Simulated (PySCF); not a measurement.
# Substituent chemical shifts

Parent skeleton `[CH3:1][C:2]([CH3:3])([CH3:4])[SiH3:5]`; one hydrogen on atom 5 is replaced by X. Hydrogens on one atom are averaged.

Theory: PBE0-D3(BJ)/def2-SVP structure, shieldings: GIAO PBE0/pcSseg-1, in PySCF (one conformer, non-relativistic, gas phase, one averaged value for each set of equivalent atoms).

δ = σ(ref) − σ, references computed at the same level: TMS for $^{13}$C, $^{29}$Si, $^{1}$H.

Parent (X = H): C1/C3/C4 29.3, C2 16.4, Si5 -43.1, H(C1)/H(C3)/H(C4) 1.05, H(Si5) 3.80 ppm. Effects are Δδ = δ(X) − δ(H), positive for deshielding.

Problem. Order these by the shift of H(Si5), most shielded first.
A. X = CH2NH2
B. X = CH=NMe
C. X = OiPr

Solution. A (+0.02 ppm), B (+0.47 ppm), C (+0.82 ppm).

Problem. Order these by the shift of Si5, most shielded first.
A. X = OiPr
B. X = CH=NMe
C. X = CH2NH2

Solution. B (-9.4 ppm), C (+22.7 ppm), A (+38.9 ppm).

Cost: 4 timed runs behind this (PBE0/pcSseg-1 NMR shielding; inputs of 17 to 27 atoms) needed 24 s to 1.9 min of wall time each, on one thread of Arm Neoverse N1 (where recorded). Some hosts were shared with other jobs.
